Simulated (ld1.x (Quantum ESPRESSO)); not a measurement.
vanadium (V): RRKJ pseudisation with PBE, fully relativistic reference atom.

vanadium, norm-conserving RRKJ (Kleinman–Bylander form), made with ld1.x (Quantum ESPRESSO) 7.5 (PBE, fully relativistic). Core [Ar], reference 3d3 4s1.5 4p0.5. Waves: 4s (bound): rc 2.20 bohr; 4p (bound): rc 3.40 bohr; 3d (bound): rc 1.85 bohr. Local part: all-electron potential smoothed inside 1.40 bohr (lloc = -2). Core correction: none.

Open shells are filled in proportion to 2j + 1 (rel_dist='average').

All-electron outer shells of the reference configuration (PBE, scalar-relativistic, ld1.x):

```csv
shell,level (eV),outermost node (bohr),outermost maximum (bohr)
3s,-70.97,0.38,0.82
3p,-44.77,0.35,0.84
3d,-5.85,–,0.90
4s,-5.14,1.17,2.72
4p,-1.79,1.30,3.59
```

Q: Does the generator finish with these settings?

A: No. ld1.x (Quantum ESPRESSO) 7.5 stopped with "compute_chi: n is too large": the Bessel-function wave could not be built (negative determinant in compute_phi), and the routine for χ then failed on it.

The calculation behind this lasted 0.13 s of wall time on one thread (processor not recorded).
